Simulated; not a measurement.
Molecule: sum formula H₁₀Si₄O, charge 0, multiplicity 1. SMILES: O[Si]([SiH3])([SiH3])[SiH3]

Atoms: O1, Si2, Si3, Si4, Si5, H6, H7, H8, H9, H10, H11, H12, H13, H14, H15. Bonds: O1-Si2, O1-H6, Si2-Si3, Si2-Si4, Si2-Si5, Si3-H7, Si3-H8, Si3-H9, Si4-H10, Si4-H11, Si4-H12, Si5-H13, Si5-H14, Si5-H15.

Optimised bond lengths (Å) and angles (degrees) at several levels: HF/def2-TZVP with the program; SVWN5/def2-TZVP with the program; PBE/def2-TZVP with the program.

```csv
coordinate,HF/def2-TZVP,SVWN5/def2-TZVP,PBE/def2-TZVP
O1-Si2,1.651,…,1.688
O1-H6,0.940,…,0.971
Si2-Si3,2.369,…,2.353
Si2-Si4,2.379,…,2.364
Si3-H7,1.478,1.497,1.497
Si3-H9,1.480,1.498,1.498
Si4-H10,1.481,1.500,1.500
Si4-H11,1.479,1.498,1.498
Si2-O1-H6,120.5,…,115.6
O1-Si2-Si3,106.0,…,106.0
```

Question: Complete the blanks.

Answer: 
- O1-Si2, SVWN5/def2-TZVP: 1.662
- O1-H6, SVWN5/def2-TZVP: 0.972
- Si2-Si3, SVWN5/def2-TZVP: 2.318
- Si2-Si4, SVWN5/def2-TZVP: 2.329
- Si2-O1-H6, SVWN5/def2-TZVP: 117.2
- O1-Si2-Si3, SVWN5/def2-TZVP: 107.1
